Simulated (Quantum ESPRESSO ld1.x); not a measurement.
Values are calculated unless marked as measured or tabulated.
Q: These are the eigenvalues of the occupied orbitals of an atom or ion with whole-number occupations (eV). Code: ld1.x of Quantum ESPRESSO 7.5. Model: scalar-relativistic Kohn-Sham, LDA (Slater exchange, VWN5 correlation), spin-polarised, spherical densities, point nucleus.

| orbital | eigenvalue |
|---|---|
| 1s up | -125750 |
| 1s down | -125750 |
| 2s up | -23951.2 |
| 2s down | -23951.1 |
| 2p up | -19685.1 |
| 2p down | -19685.0 |
| 3s up | -6244.37 |
| 3s down | -6243.95 |
| 3p up | -5070.43 |
| 3p down | -5069.99 |
| 3d up | -4106.08 |
| 3d down | -4105.71 |
| 4s up | -1752.55 |
| 4s down | -1752.16 |
| 4p up | -1369.60 |
| 4p down | -1369.22 |
| 4d up | -1003.37 |
| 4d down | -1002.96 |
| 4f up | -621.590 |
| 4f down | -621.082 |
| 5s up | -530.857 |
| 5s down | -529.447 |
| 5p up | -408.853 |
| 5p down | -407.148 |
| 5d up | -284.699 |
| 5d down | -282.606 |
| 6s up | -207.729 |
| 6s down | -204.292 |
| 6p up | -169.646 |
| 5f up | -166.371 |

Which element is it, and in what charge state? The configuration may be excited. Open shells, if any, are filled with parallel spins first.

A: Z = 95, americium, charge +11: Am11+ in [Hg] 5f2 6p2. The list shows which subshells hold electrons but not how many an open one holds; the 1s level, -4621.2 hartree, gives Z - s = 96.1 by -(Z - s)^2/2, which with screening and relativity narrows Z to a few neighbours, and the depths of the outer levels then fix element, charge and occupations together.

Cost: the run behind this took 1.1 s (wall time) on one thread (processor not recorded).
